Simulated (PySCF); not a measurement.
F5V, charge -1, doublet, geometry from GFN2-xTB (such geometries of metal compounds can be far from the true shape) (the multiplicity is a formal guess).

Input for PySCF:
```python
from pyscf import gto, scf, dft

mol = gto.Mole()
mol.atom = '''
    V    -0.044001    0.016631    0.057167
    F     1.150695   -0.707214    1.225068
    F    -1.273355    0.753575   -1.065708
    F     0.308927    1.530622    0.649151
    F     1.021446   -0.386073   -1.327064
    F    -1.095265   -1.233412    0.372460
'''
mol.basis = 'aug-cc-pvdz'
mol.charge = -1
mol.spin = 1
mol.verbose = 4
mol.build()

mf = dft.UKS(mol)
mf.xc = 'b3lyp'
mf = mf.density_fit(auxbasis='def2-universal-jkfit')
mf.kernel()
```

Q: What Mulliken (on the basis functions themselves) charges in atom order does DF-B3LYP/aug-cc-pVDZ run with PySCF give?

A: V1 2.07, F2 -0.66, F3 -0.66, F4 -0.57, F5 -0.62, F6 -0.57

Q: Estimate the total energy that DF-B3LYP/aug-cc-pVDZ returns for this input.

A: -1443.6679 Eh

These values belong to the state on which the SCF converged, which isn't shown to be the lowest.
